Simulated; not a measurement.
At LXVIII, configuration [Ar].

Method: Dirac Kohn-Sham, BLYP, spin-unpolarised, spherical densities, finite nucleus; Fermi nuclear charge, rms radius 5.5391 fm; computed with a radial shooting solver on a logarithmic mesh with Libxc functionals.

Energy parts (eV):
| part | energy |
|---|---|
| total | -483606.85 |
| kinetic | 591225.35 |
| electron-nucleus | -1117626.76 |
| Hartree | 48703.60 |
| exchange-correlation | -5909.04 |

Orbitals (lengths in bohr, moments of r in powers of bohr):
\begin{tabular}{lrrrr}
orbital & occ. & eigenvalue (eV) & <r^4> & small-component weight \\ \hline
1s1/2 & 2 & -101176.8 & 2.954e-07 & 1.06e-01 \\
2s1/2 & 2 & -22679.55 & 0.00003994 & 2.50e-02 \\
2p1/2 & 2 & -22077.28 & 0.00002322 & 2.50e-02 \\
2p3/2 & 4 & -19435.99 & 0.00003854 & 2.19e-02 \\
3s1/2 & 2 & -8897.660 & 0.001137 & 9.62e-03 \\
3p1/2 & 2 & -8667.792 & 0.0009419 & 9.54e-03 \\
3p3/2 & 4 & -7973.963 & 0.001313 & 8.70e-03 \\
3d3/2 & 0 & -7666.645 & 0.0007642 & 8.47e-03 \\
3d5/2 & 0 & -7510.437 & 0.0008432 & 8.26e-03 \\
4s1/2 & 0 & -4674.675 & 0.01361 & 4.81e-03 \\
\end{tabular}

The highest occupied level is 3p3/2 at -7974.0 eV. The density falls to 0.001 e/bohr^3 at r = 0.50 bohr. Summed over all electrons, <r^2> = 0.2569 bohr^2, which gives a Langevin (diamagnetic) susceptibility term of -0.203 x 10^-6 cm^3/mol.

Time and hardware: the run behind this needed 0.05 s of wall time on one thread (processor not recorded).
